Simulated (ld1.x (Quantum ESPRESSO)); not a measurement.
**Building the TM potential for beryllium (PBE, scalar-relativistic).**

ld1.x (Quantum ESPRESSO) 7.5 was run on this input:

```
&input
   title='Be', zed=4., rel=1, dft='PBE', iswitch=3,
   config='[He] 2s1 2p1 3d-2',
   nld=3, rlderiv=4.60, eminld=-10.0, emaxld=5.0, deld=0.04
 /
 &inputp
   pseudotype=2, tm=.true., lloc=0,
   nlcc=.false.,
   file_pseudopw='Be.UPF', file_wfcaegen='ae.wfc', file_wfcncgen='nc.wfc', file_beta='beta', file_chi='chi'
 /
3
2P  2  1   1.00   0.00  4.20  4.20  0.0
3D  3  2  -2.00   0.40  4.25  4.25  0.0
1S  1  0   2.00   0.00  0.50  0.50  0.0
 &test
   configts(1)='1s2 2s1 2p1'
 /
```

Command:

```bash
ld1.x < Be.in > Be.out
```

The program printed (shortened: banner, matrices, multipoles, cross overlaps and the repeated all-electron block are left out):

```
Program LD1 v.7.5
     --------------------------- All-electron run ----------------------------

     Be
     scalar relativistic calculation

     atomic number is  4.00
     dft =PBE   lsd =0 sic =0 latt =0  beta=0.20 tr2=1.0E-14
     Exchange-correlation= PBE
                           (   1   4   3   4   0   0   0)
     mesh =1041 r(mesh) = 100.85720 a.u. xmin = -7.00 dx = 0.01250
     1 Ry =  13.60569312 eV, c = 137.03599908

     n l     nl                  e(Ry)          e(Ha)          e(eV)
     1 0     1S 1( 2.00)        -7.9109        -3.9554      -107.6329
     2 0     2S 1( 1.00)        -0.4531        -0.2266        -6.1649
     2 1     2P 1( 1.00)        -0.1863        -0.0932        -2.5349

     final scf error:  4.2E-15 reached in  19 iterations

     Etot =     -29.000445 Ry,     -14.500222 Ha,    -394.571149 eV

     Ekin =      28.871899 Ry,      14.435950 Ha,     392.822202 eV
     Encl =     -66.546781 Ry,     -33.273391 Ha,    -905.415084 eV
     Eh   =      14.025468 Ry,       7.012734 Ha,     190.826210 eV
     Exc  =      -5.351030 Ry,      -2.675515 Ha,     -72.804477 eV

     normalization and overlap integrals

     s(1S/1S) =  1.000000  <r> =   0.4203  <r2> =    0.2409  r(max) =   0.2661
     s(2S/2S) =  1.000000  <r> =   2.5694  <r2> =    7.9200  r(max) =   2.0162
     s(2P/2P) =  1.000000  <r> =   3.0989  <r2> =   12.2197  r(max) =   2.2282

     ------------------------ End of All-electron run ------------------------

     --------------------- Generating NC pseudopotential ---------------------

      Generating local pot.: lloc=0, matching radius rcloc =   0.5000

      Wfc   2P  rcut= 4.215  Using Troullier-Martins method

      Wfc   3D  rcut= 4.215  Using Troullier-Martins method

     ------------------- End of pseudopotential generation -------------------

     Computing logarithmic derivative in   4.57211
     Computing logarithmic derivative in   4.57211
     Computing the partial wave expansion
       no projector for channel:   0
     R is outside the sphere for l=    1 j= 0.00
     R is outside the sphere for l=    2 j= 0.00

     ---------------------- Testing the pseudopotential ----------------------

     Be
     scalar relativistic calculation

     atomic number is  4.00   valence charge is  4.00
     dft =PBE   lsd =0 sic =0 latt =0  beta=0.20 tr2=1.0E-14
     mesh =1041 r(mesh) = 100.85720 xmin = -7.00 dx = 0.01250

     n l     nl             e AE (Ry)        e PS (Ry)    De AE-PS (Ry)
     1 0     1S   1( 2.00)       -7.91087       -7.91102        0.00015
     2 0     2S   1( 1.00)       -0.45311       -0.45060       -0.00251
     2 1     2P   1( 1.00)       -0.18631       -0.18631        0.00000

     eps = 7.4E-15  iter = 20

     Etot =     -29.000445 Ry,     -14.500222 Ha,    -394.571149 eV
     Etotps =   -28.745796 Ry,     -14.372898 Ha,    -391.106473 eV

     Ekin =      26.337865 Ry,      13.168932 Ha,     358.344904 eV
     Encl =     -63.557588 Ry,     -31.778794 Ha,    -864.745039 eV
     Ehrt =      13.752522 Ry,       6.876261 Ha,     187.112590 eV
     Ecxc =      -5.243347 Ry,      -2.621673 Ha,     -71.339364 eV
     Epseu=      -0.035247 Ry,      -0.017624 Ha,      -0.479564 eV

     ---------------------- End of pseudopotential test ----------------------
```

Generation and configuration tests took about 2 s on one core of a shared server CPU.

Transferability test of the new file with ld1.x, input:

```
&input
   title='Be', zed=4., rel=1, dft='PBE', iswitch=2,
   config='[He] 2s1 2p1 3d-2'
 /
 &test
   file_pseudo='Be.UPF', nconf=8,
   configts(1)='1s2 2s1 2p1',
   configts(2)='1s2 2s2 2p0',
   configts(3)='1s2 2s1 2p0',
   configts(4)='1s2 2s0 2p0',
   configts(5)='1s2 2s0 2p1',
   configts(6)='1s1 2s2 2p0',
   configts(7)='1s2 2s0 2p2',
   configts(8)='1s2 2s1.5 2p0'
 /
```

```bash
ld1.x < Be.test.in > Be.test.out
```

Pseudopotential blocks of its output, shortened (energy terms left out; the distinct warnings before each block abridged to one line each):

```
     ---------------------- Testing the pseudopotential ----------------------

     n l     nl             e AE (Ry)        e PS (Ry)    De AE-PS (Ry)
     1 0     1S   1( 2.00)       -7.91087       -7.91102        0.00015
     2 0     2S   1( 1.00)       -0.45311       -0.45060       -0.00251
     2 1     2P   1( 1.00)       -0.18631       -0.18631        0.00000

     eps = 7.4E-15  iter = 20

     Etot =     -29.000445 Ry,     -14.500222 Ha,    -394.571149 eV
     Etotps =   -28.745796 Ry,     -14.372898 Ha,    -391.106473 eV

     ---------------------- End of pseudopotential test ----------------------

          Warning: n=2, l=1 expected 0 nodes, found 1
     ---------------------- Testing the pseudopotential ----------------------

     n l     nl             e AE (Ry)        e PS (Ry)    De AE-PS (Ry)
     1 0     1S   1( 2.00)       -7.80651       -7.77177       -0.03474  !
     2 0     2S   1( 2.00)       -0.41231       -0.40514       -0.00717  !
     2 1     2P   1( 0.00)       -0.14836       -0.17863        0.03027  !

     eps = 8.2E-15  iter = 24

     Etot =     -29.265949 Ry,     -14.632974 Ha,    -398.183517 eV
     Etotps =   -29.006675 Ry,     -14.503338 Ha,    -394.655921 eV
     dEtot_ae =      -0.265504 Ry
     dEtot_ps =      -0.260880 Ry,   Delta E=      -0.004624 Ry

     ---------------------- End of pseudopotential test ----------------------

          ---------------------- Testing the pseudopotential ----------------------

     n l     nl             e AE (Ry)        e PS (Ry)    De AE-PS (Ry)
     1 0     1S   1( 2.00)       -8.65727       -8.61091       -0.04636  !
     2 0     2S   1( 1.00)       -1.00697       -0.99286       -0.01411  !
     2 1     2P   1( 0.00)       -0.71855       -0.73107        0.01252  !

     eps = 7.4E-15  iter = 20

     Etot =     -28.563987 Ry,     -14.281994 Ha,    -388.632846 eV
     Etotps =   -28.315367 Ry,     -14.157684 Ha,    -385.250200 eV
     dEtot_ae =       0.436457 Ry
     dEtot_ps =       0.430428 Ry,   Delta E=       0.006029 Ry

     ---------------------- End of pseudopotential test ----------------------

          ---------------------- Testing the pseudopotential ----------------------

     n l     nl             e AE (Ry)        e PS (Ry)    De AE-PS (Ry)
     1 0     1S   1( 2.00)       -9.72259       -9.66358       -0.05901  !
     2 0     2S   1( 0.00)       -1.53571       -1.51431       -0.02139  !
     2 1     2P   1( 0.00)       -1.27415       -1.27415        0.00000

     eps = 6.5E-15  iter =  8

     Etot =     -27.244797 Ry,     -13.622399 Ha,    -370.684353 eV
     Etotps =   -27.013673 Ry,     -13.506836 Ha,    -367.539744 eV
     dEtot_ae =       1.755647 Ry
     dEtot_ps =       1.732123 Ry,   Delta E=       0.023525 Ry

     ---------------------- End of pseudopotential test ----------------------

          ---------------------- Testing the pseudopotential ----------------------

     n l     nl             e AE (Ry)        e PS (Ry)    De AE-PS (Ry)
     1 0     1S   1( 2.00)       -8.69537       -8.41331       -0.28206  !
     2 0     2S   1( 0.00)       -1.01051       -0.93536       -0.07515  !
     2 1     2P   1( 1.00)       -0.72432       -0.66572       -0.05860  !

     eps = 5.8E-16  iter = 22

     Etot =     -28.276661 Ry,     -14.138331 Ha,    -384.723579 eV
     Etotps =   -28.044370 Ry,     -14.022185 Ha,    -381.563086 eV
     dEtot_ae =       0.723783 Ry
     dEtot_ps =       0.701426 Ry,   Delta E=       0.022357 Ry

     ---------------------- End of pseudopotential test ----------------------

          ---------------------- Testing the pseudopotential ----------------------

     n l     nl             e AE (Ry)        e PS (Ry)    De AE-PS (Ry)
     1 0     1S   1( 1.00)      -11.12149      -11.05149       -0.07001  !
     2 0     2S   1( 2.00)       -1.32596       -1.30569       -0.02027  !
     2 1     2P   1( 0.00)       -1.03401       -1.03401        0.00000

     eps = 7.3E-15  iter = 14

     Etot =     -19.837384 Ry,      -9.918692 Ha,    -269.901353 eV
     Etotps =   -19.628060 Ry,      -9.814030 Ha,    -267.053356 eV
     dEtot_ae =       9.163061 Ry
     dEtot_ps =       9.117736 Ry,   Delta E=       0.045325 Ry

     ---------------------- End of pseudopotential test ----------------------

          ---------------------- Testing the pseudopotential ----------------------

     n l     nl             e AE (Ry)        e PS (Ry)    De AE-PS (Ry)
     1 0     1S   1( 2.00)       -8.00017       -7.98936       -0.01081  !
     2 0     2S   1( 0.00)       -0.48384       -0.48127       -0.00256
     2 1     2P   1( 2.00)       -0.21601       -0.21496       -0.00104

     eps = 2.5E-15  iter = 29

     Etot =     -28.732990 Ry,     -14.366495 Ha,    -390.932240 eV
     Etotps =   -28.479850 Ry,     -14.239925 Ha,    -387.488097 eV
     dEtot_ae =       0.267455 Ry
     dEtot_ps =       0.265946 Ry,   Delta E=       0.001509 Ry

     ---------------------- End of pseudopotential test ----------------------

          ---------------------- Testing the pseudopotential ----------------------

     n l     nl             e AE (Ry)        e PS (Ry)    De AE-PS (Ry)
     1 0     1S   1( 2.00)       -8.20191       -8.16147       -0.04044  !
     2 0     2S   1( 1.50)       -0.69809       -0.68742       -0.01067  !
     2 1     2P   1( 0.00)       -0.41669       -0.40908       -0.00761  !

     eps = 8.5E-15  iter = 23

     Etot =     -28.989532 Ry,     -14.494766 Ha,    -394.422676 eV
     Etotps =   -28.734716 Ry,     -14.367358 Ha,    -390.955728 eV
     dEtot_ae =       0.010913 Ry
     dEtot_ps =       0.011080 Ry,   Delta E=      -0.000167 Ry

     ---------------------- End of pseudopotential test ----------------------
```
